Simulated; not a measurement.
Consider the cleavage of the Ga–B bond: `C[B](C)[GaH2]` + `N#CO` → `N#C[O][GaH2]` + `CBC`.

Computed with an electronic-structure code on PBE0-D4/def2-TZVP structures; ΔE is electronic, products minus reactants. CBS: MP2 limit from def2 TZ/QZ plus the TZ coupled-cluster correction, frozen cores. This one scheme is used for every species. DFT in def2-TZVPP. B3LYP here is the variant with VWN-RPA as its local correlation; programs differ in this. HSE06 is defined as in plane-wave codes. For Ga outer-core shells are correlated without core-valence functions, which leaves a few kJ/mol of doubt a bond. Scalar relativity is left out up to krypton. One conformer a species, not always the lowest.

| level | ΔE (kJ/mol) | difference from CCSD(T)/CBS |
| --- | --- | --- |
| LDA (SPW92) | -107.4 | 13.7 |
| PBE-D4 | -110.8 | 10.3 |
| revPBE-D4 | -110.7 | 10.4 |
| BLYP-D4 | -124.2 | -3.1 |
| r2SCAN-D4 | -125.5 | -4.4 |
| B97M-V | -126.4 | -5.3 |
| PBE0-D4 | -114.9 | 6.2 |
| B3LYP-D4 | -126.8 | -5.7 |
| r2SCAN0-D4 | -126.0 | -4.9 |
| HSE06-D4 | -115.1 | 6.0 |
| BHLYP-D4 | -133.8 | -12.7 |
| CAM-B3LYP-D4 | -131.2 | -10.1 |
| ωB97X-V | -127.4 | -6.3 |
| ωB97M-V | -124.8 | -3.7 |
| B2PLYP | -133.6 | -12.5 |
| PBE-QIDH | -125.7 | -4.6 |
| PBE | -113.5 | 7.6 |
| revPBE | -114.8 | 6.3 |
| BLYP | -129.3 | -8.2 |
| PBE0 | -117.4 | 3.7 |
| B3LYP | -131.2 | -10.1 |
| r2SCANh | -126.5 | -5.4 |
| r2SCAN0 | -127.0 | -5.9 |
| HSE06 | -117.5 | 3.6 |
| BHLYP | -138.4 | -17.3 |
| LC-ωPBE | -122.1 | -1.0 |
| RPA@PBE/def2-TZVPP | -123.0 | -1.9 |
| HF/def2-SVP | -148.2 | -27.1 |
| MP2/def2-SVP | -136.0 | -14.9 |
| CCSD/def2-SVP | -130.7 | -9.6 |
| CCSD(T)/def2-SVP | -129.5 | -8.4 |
| HF/def2-TZVPP | -151.6 | -30.5 |
| MP2/def2-TZVPP | -131.7 | -10.6 |
| CCSD/def2-TZVPP | -126.9 | -5.8 |
| CCSD(T)/def2-TZVPP | -125.2 | -4.1 |
| HF/def2-QZVPP | -153.8 | -32.7 |
| SCS-MP2/def2-QZVPP | -134.3 | -13.2 |
| HF/CBS(def2) | -154.1 | -33.0 |
| MP2/CBS(def2) | -127.6 | -6.5 |
| CCSD/CBS(def2) | -122.8 | -1.7 |
| CCSD(T)/CBS | -121.1 | 0 |

Largest T1 diagnostic among the species: 0.015.

The D4 term adds +4.4 kJ/mol with B3LYP and +2.5 kJ/mol with PBE0; it sums over pairs of atoms, weighted by their polarisabilities, and B3LYP, whose exchange is more repulsive, gets the larger term. Leaving LDA and LC-ωPBE aside and taking each functional with its dispersion term where it has one, the values spread over 23.2 kJ/mol, from BHLYP-D4 to revPBE-D4. LDA lies +6.1 kJ/mol from PBE without D4. At CCSD(T), def2-SVP lies −8.4 kJ/mol from the extrapolated value and def2-TZVPP −4.1 kJ/mol.

CCSD(T)/CBS has its own doubt, a few kJ/mol and more with outer-core shells, so smaller differences from it don't rank the levels.

Wall times of runs on species here (4 to 12 atoms): revPBE-D4/def2-TZVPP single point (4 runs), 1.4 to 2.7 s each on 2 to 4 threads; BHLYP-D4/def2-TZVPP single point (4 runs), 1.6 to 3.6 s each on 2 to 4 threads; B3LYP-D4/def2-TZVPP single point (4 runs), 2.5 to 4.4 s each on 2 to 4 threads; HSE06-D4/def2-TZVPP single point, 4.8 s on 2 threads; MP2/def2-QZVPP single point (3 runs), 12 to 23 s each on 2 to 4 threads; PBE0-D4/def2-TZVP vibrational analysis (4 runs), 22 s to 1.8 min each on 2 to 4 threads. They ran on various AMD EPYC and Arm Neoverse processors (where recorded). Some hosts were shared, and the program was a development build.
